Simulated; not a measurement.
Reactions of GaH$_{4}$NO, SMILES `[NH2][GaH][OH]`.

Isolated molecules relaxed with PBE0-D4/def2-TZVP; ΔE leaves out vibrations. CBS: MP2 limit from def2 TZ/QZ plus the TZ coupled-cluster correction, frozen cores. This one scheme is used for every species, atoms too. Open shells (•) are unrestricted, without spin–orbit coupling. Elements past krypton have def2 core potentials. Bonds to Au, Br, Cd, Ga, Ge, Mg are less sure, by a few kJ/mol each and by 10 to 20 or more in all where they break to atoms, as the def2 sets lack core-valence functions. Scalar relativity is left out up to krypton. One conformer a species, not always the lowest. Close contacts that the SMILES don't draw, and that count in the energies: Al···Cl 2.52 Å in `C[SiH](Cl)[SiH2][AlH2]`.

Question: Order these by ΔE at CCSD(T)/CBS, lowest first. (Estimate.)
A. `[NH2][GaH][OH]` + `[Br][Cd][Br]` → `[OH][GaH][Br]` + `[NH2][Cd][Br]`
B. `[NH2][GaH][OH]` + H• → `[NH2][Ga][OH]`• + H₂
C. `[NH2][GaH][OH]` + `C[N](C)[Au]` → `C[N](C)[Ga]([NH2])[OH]` + `[AuH]`
D. `[NH2][GaH][OH]` + `O=C[BH][GeH3]` → `[NH2][GaH][CH]=O` + `O[BH][GeH3]`
E. `[NH2][GaH][OH]` + `C[SiH](Cl)[SiH2][AlH2]` → `[NH2][GaH][AlH2]` + `C[SiH](Cl)[SiH2]O`
F. `[NH2][GaH][OH]` + `C[Si](N)(O)[SiH3]` → `[NH2][GaH][NH2]` + `C[Si](O)(O)[SiH3]`
G. `[NH2][GaH][OH]` + `[NH2][Mg][N]([SiH3])[SiH3]` → `[NH2][Ga]([NH2])[OH]` + `[MgH][N]([SiH3])[SiH3]`

Answer: C (-114.4 kJ/mol), B (-82.1 kJ/mol), D (-57.0 kJ/mol), F (-20.8 kJ/mol), E (-1.1 kJ/mol), G (+27.2 kJ/mol), A (+61.8 kJ/mol).

Largest T1 diagnostic: 0.029, for `C[N](C)[Au]`, so its coupled-cluster energy is less sure.

Wall times of runs on species here (2 to 15 atoms): PBE0-D4/def2-TZVP relaxation (21 runs), 0.15 s to 1.8 min each on 2 to 4 threads, plus one NVIDIA H100 GPU for 4 of the runs; PBE0-D4/def2-TZVP vibrational analysis (16 runs), 0.15 s to 4.4 min each on 2 to 4 threads, plus one NVIDIA H100 GPU for one of the runs. They ran on various AMD EPYC, Arm Neoverse and Intel Xeon processors (where recorded). Some hosts and some GPUs were shared, so the times are rough. The program was a development build.
